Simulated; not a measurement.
Values are calculated unless marked as measured or tabulated.
Ce XXI, configuration [Kr] 4d2 (the NIST ground configuration).

Level of theory: scalar-relativistic Kohn-Sham, PBE, spin-unpolarised, spherical densities, point nucleus (a radial shooting solver on a logarithmic mesh with Libxc functionals).

Energy parts (eV):
part                      energy
total                 -236648.24
kinetic                251122.12
electron-nucleus      -552972.99
Hartree                 70373.38
exchange-correlation    -5170.76

Orbitals (lengths in bohr, moments of r in powers of bohr):
| orbital | occ. | eigenvalue (eV) | <r^4> |
|---|---|---|---|
| 1s | 2 | -40808.00 | 1.775e-06 |
| 2s | 2 | -6983.099 | 0.0002920 |
| 2p | 6 | -6310.686 | 0.0002136 |
| 3s | 2 | -1901.495 | 0.01155 |
| 3p | 6 | -1687.543 | 0.01196 |
| 3d | 10 | -1386.811 | 0.009698 |
| 4s | 2 | -742.6959 | 0.2250 |
| 4p | 6 | -667.4011 | 0.2655 |
| 4d | 2 | -559.3618 | 0.3225 |

The highest occupied level is 4d at -559.36 eV. The density falls to 0.001 e/bohr^3 at r = 1.55 bohr. Summed over all electrons, <r^2> = 5.853 bohr^2, which gives a Langevin (diamagnetic) susceptibility term of -4.64 x 10^-6 cm^3/mol.

The run behind this took 0.1 s of wall time on one thread (processor not recorded).
